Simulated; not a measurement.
Isolated molecules relaxed with PBE0-D4/def2-TZVP; ΔE leaves out vibrations. CCSD(T)/CBS adds triple-zeta CCSD(T) − MP2 to the extrapolated MP2 energy (def2 sets, frozen cores). DFT in def2-TZVPP. B3LYP here is the variant with VWN-RPA as its local correlation; programs differ in this. Each species was taken in one conformer, which may not be the lowest.

Reaction (formal exchange of groups at a B–B bond): `BB(C)CC` + `N=C[SiH3]` → `B[SiH2]C=N` + `CBCC`

```tsv
level	ΔE (kcal/mol)	difference from CCSD(T)/CBS
PBE-D4	1.2	-0.5
r2SCAN-D4	1.7	0.0
B3LYP-D4	2.2	0.5
ωB97X-V	1.9	0.2
B2PLYP	1.9	0.2
r2SCAN	1.6	-0.1
PBE0	1.3	-0.4
B3LYP	1.9	0.2
HF/def2-TZVPP	1.7	0.0
MP2/def2-TZVPP	2.0	0.3
SCS-MP2/def2-TZVPP	2.0	0.3
HF/def2-QZVPP	1.8	0.1
MP2/def2-QZVPP	2.0	0.3
HF/CBS(def2)	1.8	0.1
MP2/CBS(def2)	2.0	0.3
CCSD/CBS(def2)	1.8	0.1
CCSD(T)/CBS	1.7	0
```

Largest T1 diagnostic among the species: 0.014.

CCSD(T)/CBS has its own doubt, a few kJ/mol and more with outer-core shells, so smaller differences from it don't rank the levels.

Wall times of runs on species here (8 to 15 atoms): PBE-D4/def2-TZVPP single point (4 runs), 1.6 to 4.2 s each; CCSD(T)/def2-TZVPP single point (4 runs), 20 s to 16 min each. They ran on 2 to 4 threads of Arm Neoverse V1 or Arm Neoverse V2 (where recorded). Some hosts were shared, and the program was a development build.
